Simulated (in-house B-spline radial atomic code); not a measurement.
**Lr IV (Lr3+): [Xe] 4f14 5d10 5f14 6s2 6p5 7g1 (an excited or competing configuration)**

Level of theory: Dirac-Hartree-Fock, average of configuration, Fermi nucleus of rms radius 5.94651 fm; calculated with an all-electron radial atomic-structure program (B-spline basis).

Screening seen three ways: the hydrogenic charge with the same mean radius, Z_r = [3n² - l(l+1)]/(2<r>), the one with the same energy, Z_e = n√(-2ε), and Slater's rules. Values are occupation-weighted means over j. An effective charge above Z reflects the relativistic contraction of the inner shells.

| shell | electrons | ε (eV) | <r> (bohr) | Z_r | Z_e | Slater |
| --- | --- | --- | --- | --- | --- | --- |
| 1s | 2 | -154230 | 0.01143 | 131.22 | 106.47 | 102.70 |
| 2s | 2 | -30373 | 0.04703 | 127.58 | 94.50 | 98.85 |
| 2p | 6 | -24837 | 0.04526 | 110.46 | 85.45 | 98.85 |
| 3s | 2 | -8057.9 | 0.1233 | 109.52 | 73.01 | 91.75 |
| 3p | 6 | -6517.2 | 0.129 | 96.89 | 65.66 | 91.75 |
| 3d | 10 | -5097.4 | 0.1202 | 87.32 | 58.07 | 81.85 |
| 4s | 2 | -2261.1 | 0.2655 | 90.40 | 51.57 | 75.25 |
| 4p | 6 | -1745.8 | 0.2879 | 79.89 | 45.31 | 75.25 |
| 4d | 10 | -1214.6 | 0.3005 | 69.87 | 37.79 | 63.85 |
| 4f | 14 | -733.02 | 0.2895 | 62.17 | 29.36 | 52.45 |
| 5s | 2 | -576.99 | 0.5401 | 69.43 | 32.56 | 45.35 |
| 5p | 6 | -406.32 | 0.6089 | 59.94 | 27.32 | 45.35 |
| 5d | 10 | -221.11 | 0.7074 | 48.77 | 20.16 | 31.85 |
| 6s | 2 | -120.6 | 1.179 | 45.78 | 17.86 | 13.70 |
| 6p | 5 | -76.448 | 1.441 | 36.78 | 14.22 | 13.70 |
| 5f | 14 | -59.318 | 0.9587 | 32.86 | 10.44 | 20.45 |
| 7g | 1 | -4.4564 | 15.79 | 4.02 | 4.01 | - |

The least bound orbital is 7g7/2 at -4.456 eV, and it is also the most diffuse (<r> = 15.79 bohr). The part-filled 6p shell lies below the filled 5f shell in orbital energy.

Spin-orbit splittings of the orbital energies (j = l + 1/2 above j = l - 1/2 when positive): 2p 6836 eV, 3p 1634 eV, 3d 304.4 eV, 4p 454.4 eV, 4d 79.61 eV, 4f 22.24 eV, 5p 119.3 eV, 5d 17.97 eV, 6p 21.3 eV, 5f 2.864 eV, 7g -0.001219 eV.

For the 1s electron the small component carries 16.7 % of the norm, the zero-frequency Breit interaction raises the level by 766 eV, self-energy by 565.1 eV, and vacuum polarisation lowers it by 169.1 eV.

Timing: the calculation behind this took 2.5 s of wall time on one thread (processor not recorded).
